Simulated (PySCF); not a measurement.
## Finite-field polarisability of S⁺ (sulfur, charge +1)

[Ne] 3s2 3p3, high-spin 4S determinant. All numbers are calculated (PySCF 2.14, the non-relativistic Hamiltonian (point nucleus), in def2-TZVPPD (6s6p4d1f, 51 functions)). Frozen: [Ne]. Energy changes in a uniform field (μhartree):

```tsv
axis	F (au)	HF	MP2	CCSD	CCSD(T)
x	0.0043	-100.621	-97.000	-96.604	-96.461
x	0.0086	-402.558	-388.077	-386.487	-385.918
```

Question: Derive α along x at CCSD(T) from the two fields.

Answer: With ΔE = −αF²/2 − γF⁴/24, α = −(16 ΔE(F) − ΔE(2F))/(6F²) = 10.43 bohr³.

Question: And the mean polarisability at each level?

Answer: HF 10.88, MP2 10.49, CCSD 10.45, CCSD(T) 10.43 bohr³.
